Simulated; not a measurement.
Neutral flerovium, 114 electrons, occupied as [Rn] 5f14 6d10 7s2 7p2 (a chosen configuration; the ground configuration is not known). Method: scalar-relativistic Kohn-Sham, PBE, spin-unpolarised, spherical densities, finite nucleus; Fermi nuclear charge, rms radius 6.1 fm (estimated from 0.836 A^(1/3) + 0.57 fm); computed with a radial shooting solver on a logarithmic mesh with Libxc functionals.

Local quantities along the radius. ELF = 1/(1 + alpha^2) is the electron localisation function; alpha = (tau - tau_W)/tau_unif compares the Pauli kinetic energy density with that of the uniform gas; s = |grad rho|/(2 (3 pi^2)^(1/3) rho^(4/3)) is the reduced gradient. tau is taken from the large components.

| r (bohr) | ELF | alpha | s |
|---|---|---|---|
| 0.0004402 | 1.000 | 0.009380 | 1.387 |
| 0.0005166 | 1.000 | 0.01042 | 1.285 |
| 0.0006111 | 1.000 | 0.01174 | 1.189 |
| 0.0007172 | 1.000 | 0.01326 | 1.106 |
| 0.0008416 | 1.000 | 0.01513 | 1.034 |
| 0.0009955 | 1.000 | 0.01756 | 0.9667 |
| 0.001168 | 1.000 | 0.02048 | 0.9121 |
| 0.001371 | 0.999 | 0.02422 | 0.8661 |
| 0.001609 | 0.999 | 0.02907 | 0.8283 |
| 0.001903 | 0.999 | 0.03587 | 0.7972 |
| 0.002233 | 0.998 | 0.04472 | 0.7756 |
| 0.002621 | 0.997 | 0.05702 | 0.7618 |
| 0.0031 | 0.994 | 0.07562 | 0.7554 |
| 0.003638 | 0.990 | 0.1018 | 0.7571 |
| 0.00427 | 0.980 | 0.1414 | 0.7656 |
| 0.005051 | 0.959 | 0.2065 | 0.7804 |
| 0.005927 | 0.915 | 0.3049 | 0.7965 |
| 0.006956 | 0.826 | 0.4590 | 0.8073 |
| 0.008162 | 0.678 | 0.6893 | 0.7997 |
| 0.009656 | 0.496 | 1.008 | 0.7515 |
| 0.01133 | 0.372 | 1.300 | 0.6519 |
| 0.0133 | 0.333 | 1.415 | 0.5119 |
| 0.01573 | 0.386 | 1.260 | 0.3739 |
| 0.01846 | 0.510 | 0.9795 | 0.2995 |
| 0.02166 | 0.648 | 0.7375 | 0.2893 |
| 0.02562 | 0.739 | 0.5950 | 0.3278 |
| 0.03007 | 0.754 | 0.5705 | 0.3889 |
| 0.03529 | 0.692 | 0.6676 | 0.4521 |
| 0.04141 | 0.542 | 0.9195 | 0.4823 |
| 0.04899 | 0.381 | 1.275 | 0.4217 |
| 0.05749 | 0.357 | 1.341 | 0.2848 |
| 0.06746 | 0.481 | 1.040 | 0.1957 |
| 0.0798 | 0.644 | 0.7441 | 0.2196 |
| 0.09365 | 0.693 | 0.6651 | 0.3076 |
| 0.1099 | 0.600 | 0.8165 | 0.3976 |
| 0.13 | 0.399 | 1.228 | 0.3918 |
| 0.1526 | 0.351 | 1.359 | 0.2419 |
| 0.179 | 0.517 | 0.9658 | 0.1605 |
| 0.2101 | 0.678 | 0.6885 | 0.2332 |
| 0.2485 | 0.679 | 0.6881 | 0.3825 |
| 0.2916 | 0.494 | 1.011 | 0.5055 |
| 0.3422 | 0.299 | 1.530 | 0.4268 |
| 0.4049 | 0.405 | 1.213 | 0.2126 |
| 0.4751 | 0.615 | 0.7920 | 0.2235 |
| 0.5575 | 0.641 | 0.7482 | 0.3372 |
| 0.6595 | 0.539 | 0.9249 | 0.4431 |
| 0.774 | 0.444 | 1.120 | 0.4737 |
| 0.9083 | 0.450 | 1.105 | 0.4512 |
| 1.066 | 0.524 | 0.9531 | 0.4557 |
| 1.261 | 0.565 | 0.8768 | 0.5143 |
| 1.48 | 0.547 | 0.9092 | 0.5986 |
| 1.736 | 0.506 | 0.9882 | 0.7004 |
| 2.054 | 0.457 | 1.089 | 0.8324 |
| 2.41 | 0.401 | 1.222 | 0.9854 |
| 2.829 | 0.330 | 1.425 | 1.151 |
| 3.346 | 0.261 | 1.682 | 1.321 |
| 3.927 | 0.223 | 1.867 | 1.510 |
| 4.608 | 0.199 | 2.007 | 1.819 |
| 5.407 | 0.159 | 2.301 | 2.365 |
| 6.397 | 0.094 | 3.103 | 3.368 |
| 7.507 | 0.040 | 4.923 | 5.087 |
| 8.809 | 0.011 | 9.353 | 8.335 |
| 10.42 | 0.002 | 22.49 | 15.36 |
| 12.23 | 0.000 | 63.90 | 30.23 |

On this mesh the ELF has minima near r = 0.013, 0.057, 0.15, 0.34, 0.77 bohr, which separate the shells, and maxima near 0.030 (0.75), 0.094 (0.69), 0.25 (0.68), 0.56 (0.64), 1.3 (0.57).

Self-consistent cycle (total energy in hartree, residual of the potential): 1: -49233.07595, 2e+01; 2: -49236.06470, 1e+01; 3: -49232.01750, 2e+00; 4: -49230.80799, 2e-01; 5: -49230.79863, 2e-02; 6: -49230.80641, 4e-03; 7: -49230.80687, 3e-04; 8: -49230.80692, 3e-04; 9: -49230.80693, 7e-06; 10: -49230.80693, 5e-05; 11: -49230.80693, 2e-06; 12: -49230.80693, 5e-08; 13: -49230.80693, 3e-08; 14: -49230.80693, 6e-10.

Timing: the calculation behind this needed 0.26 s (wall time) on one thread of Arm Neoverse N1. The host was shared with other jobs, which can slow a run.
